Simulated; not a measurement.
Reactions of H4SeSi (`[SiH3][SeH]`).

Program: an electronic-structure code. Geometries: PBE0-D4/def2-TZVP. ΔE: electronic, gas phase. CBS: MP2 limit from def2 TZ/QZ plus the TZ coupled-cluster correction, frozen cores. This one scheme is used for every species, atoms too. No spin–orbit coupling; open shells (•) take unrestricted orbitals. Spin–orbit coupling would lower the free atoms: a little for Cl. For Br, Ge, Se outer-core shells are correlated without core-valence functions, so the limit isn't a true one: a few kJ/mol of doubt a bond, and 10 to 20 or more in all where bonds break to atoms. Scalar relativity is left out up to krypton. One conformer a species, not always the lowest.

(1) Order these by ΔE at CCSD(T)/CBS, lowest first. (An estimate is asked.)
A. `[SiH3][SeH]` + `C[O][GeH]([F])[S]C` → `C[O][GeH]([F])[SeH]` + `CS[SiH3]`
B. `[SiH3][SeH]` + `C[SiH](O)S` → `C[SiH](S)O[SiH3]` + H₂Se
C. `[SiH3][SeH]` + Cl• → `[SiH2][SeH]`• + HCl
D. `[SiH3][SeH]` + `N[SiH](F)Br` → `F[SiH](Br)N[SiH3]` + H₂Se
E. `[SiH3][SeH]` + `[OH]`• → `[SiH2][SeH]`• + H₂O
F. `[SiH3][SeH]` + `FC1C=N1` → `FC1([SeH])C=N1` + SiH₄
G. `[SiH3][SeH]` + `CC(C)CCl` → `ClC[SiH2][SeH]` + `CCC`
H. `[SiH3][SeH]` + `C=CC=[Se]` → `C=CC(=[Se])[SeH]` + SiH₄

Largest T1 diagnostic: 0.018, for `C=CC=[Se]`.

## Answers

(1) E (-132.9 kJ/mol), C (-53.9 kJ/mol), B (-42.9 kJ/mol), G (-20.7 kJ/mol), A (-3.0 kJ/mol), D (+6.2 kJ/mol), H (+76.5 kJ/mol), F (+111.0 kJ/mol).

Wall-clock times of runs on species here (2 to 14 atoms): PBE0-D4/def2-TZVP relaxation (21 runs), 0.65 s to 6.5 min each on 2 to 4 threads, plus one NVIDIA H100 GPU for 2 of the runs; PBE0-D4/def2-TZVP vibrational analysis (16 runs), 0.8 s to 5 min each on 2 to 4 threads. They ran on various AMD EPYC, Arm Neoverse and Intel Xeon processors (where recorded). Some hosts and some GPUs were shared, and the program was a development build.
